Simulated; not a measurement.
`C=C[SiH](O)O[SiH2]O` + `[NH2][GeH2][OH]` → `O[SiH2][NH][GeH2][OH]` + `C=C[SiH](O)O`  (ligand exchange at the Si–O bond)

Program: an electronic-structure code. Geometries: PBE0-D4/def2-TZVP. ΔE: electronic, gas phase. CCSD(T)/CBS is the MP2 limit (def2-TZVPP, def2-QZVPP) plus CCSD(T) − MP2 in def2-TZVPP, frozen cores. DFT in def2-TZVPP. B3LYP here is the variant with VWN-RPA as its local correlation; programs differ in this. For Ge outer-core shells are correlated without core-valence functions, which leaves a few kJ/mol of doubt a bond. Scalar relativity is left out up to krypton. One conformer a species, not always the lowest.

```
             level  ΔE (kJ/mol)  difference from CCSD(T)/CBS
            PBE-D4         35.8                         -5.7
           PBE0-D4         38.8                         -2.7
          B3LYP-D4         43.9                          2.4
           ωB97X-V         42.0                          0.5
            B2PLYP         42.9                          1.4
             B3LYP         44.0                          2.5
CCSD(T)/def2-TZVPP         40.4                         -1.1
    MP2/def2-QZVPP         40.4                         -1.1
SCS-MP2/def2-QZVPP         44.0                          2.5
      HF/CBS(def2)         57.9                         16.4
       CCSD(T)/CBS         41.5                            0
```

Largest T1 diagnostic among the species: 0.012.

In def2-TZVPP, CCSD(T) changes the Hartree–Fock value by −15.4 kJ/mol (the triples alone add −2.4 kJ/mol) and MP2 changes it by −16.6 kJ/mol.

CCSD(T)/CBS has its own doubt, a few kJ/mol and more with outer-core shells, so smaller differences from it don't rank the levels.

Wall times of runs on species here (8 to 15 atoms): PBE-D4/def2-TZVPP single point (4 runs), 2.1 to 3.9 s each on 2 to 4 threads, plus one NVIDIA H100 GPU for 2 of the runs; PBE0-D4/def2-TZVP vibrational analysis (2 runs), 89 s to 2.1 min each on 2 to 4 threads. They ran on various AMD EPYC and Arm Neoverse processors. The hosts and some GPUs were shared, so the times are rough. The program was a development build.
